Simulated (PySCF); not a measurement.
B(TeMe2)F3, C₂H₆BF₃Te.
Geometry (PBE0-D3(BJ)/def2-SVP, Å), atoms numbered from 1 in this order:
```
atom  x, y, z in Å
B1     0.733    0.841   -1.714
Te2    0.545    0.771    0.905
C3     0.922   -1.338    0.936
C4    -1.583    0.567    0.759
H5     0.458   -1.770    0.040
H6     0.516   -1.781    1.853
H7     2.010   -1.478    0.897
H8    -1.797   -0.062   -0.114
H9    -1.986    0.129    1.680
H10   -1.997    1.572    0.605
F11    2.054    0.728   -1.890
F12    0.161    2.025   -1.969
F13   -0.007   -0.256   -1.966
```

Computed, not measured: PySCF, TDDFT CAM-B3LYP/def2-SVPD, vertical, gas phase, core orbitals frozen in the response, def2 core potentials past Kr. Spin–orbit coupling is left out.

Transition dipole moments from the ground state, in atomic units and in the frame of the coordinates above (overall signs are arbitrary), for the states with f of 0.002 or more among the lowest 8:

```csv
state,E (eV),μx,μy,μz
S2,5.623,0.133,0.151,-0.393
S3,6.225,-0.046,-0.145,-1.000
S4,7.009,-0.646,0.493,-0.018
S5,7.140,0.126,0.157,0.666
S6,7.252,0.189,-0.157,0.034
S7,7.349,-0.197,-0.209,0.541
S8,7.478,0.295,0.412,0.191
```

Problem. What oscillator strength does each state have?

Solution. f = (2/3) ΔE |μ|² with ΔE in hartree (27.2114 eV).

| state | \|μ\|² (au) | \|μ\| (D) | f |
| --- | --- | --- | --- |
| S2 | 0.195 | 1.12 | 0.027 |
| S3 | 1.022 | 2.57 | 0.156 |
| S4 | 0.661 | 2.07 | 0.114 |
| S5 | 0.484 | 1.77 | 0.085 |
| S6 | 0.061 | 0.63 | 0.011 |
| S7 | 0.375 | 1.56 | 0.067 |
| S8 | 0.293 | 1.38 | 0.054 |

Problem. Which bond between heavy atoms lies closest to the direction of the S3 transition dipole?

Solution. B1–Te2, at 12° from it; next B1–F13 at 71°.

Problem. What angle do the transition dipoles of S4 and S6 make?

Solution. |cos θ| = |μa·μb| / (|μa| |μb|) = 0.99, so θ ≈ 7° (taken between 0 and 90°, since the signs are arbitrary).

All these states lie below the vertical ionisation energy of 9.07 eV (ΔSCF).

Time and hardware: the TDDFT CAM-B3LYP/def2-SVPD run behind this (13 atoms in its input) took 1.8 min (wall time) on one thread of Arm Neoverse V1, with a peak memory of 1.2 GiB. The host was shared with other jobs.
